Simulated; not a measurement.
CH6O2Si2 can be A, `[SiH3]C1O[SiH2]O1`, or B, `O=C[SiH2]O[SiH3]`.

Computed with an electronic-structure code on PBE0-D4/def2-TZVP structures; ΔE is electronic, products minus reactants. CBS: MP2 limit from def2 TZ/QZ plus the TZ coupled-cluster correction, frozen cores. Functionals use def2-TZVPP. B3LYP here is the variant with VWN-RPA as its local correlation; programs differ in this. Each species was taken in one conformer, which may not be the lowest.

Q: Which is lower in electronic energy at CCSD(T)/CBS, and by how much? (Best estimate.)

A: The calculation gave: B, by 73.4 kJ/mol.

Q: Give E(B) − E(A) in kJ/mol with r2SCAN-D4, B3LYP, PBE-D4, HF/def2-TZVPP, CCSD(T)/def2-TZVPP, B3LYP-D4, B2PLYP. (Best estimate.)

A: the program gave: r2SCAN-D4 -69.3, B3LYP -85.9, PBE-D4 -65.0, HF/def2-TZVPP -98.9, CCSD(T)/def2-TZVPP -73.8, B3LYP-D4 -85.1, B2PLYP -82.0. None reverses the order clearly.

Largest T1 diagnostic: 0.014.

In def2-TZVPP, CCSD(T) changes the Hartree–Fock value by +25.2 kJ/mol (the triples alone add +1.8 kJ/mol) and MP2 changes it by +29.0 kJ/mol. From PBE to PBE0 (25 % exact exchange), in def2-TZVPP and without D4, E(B) − E(A) moves by +5.1 kJ/mol.

Wall-clock times of runs on species here (11 atoms): PBE-D4/def2-TZVPP single point (2 runs), 2.1 to 2.8 s each; CCSD(T)/def2-TZVPP single point (2 runs), 2.1 to 3.1 min each. They ran on 4 threads of Arm Neoverse V1 or Arm Neoverse V2. The hosts were shared, and the program was a development build.
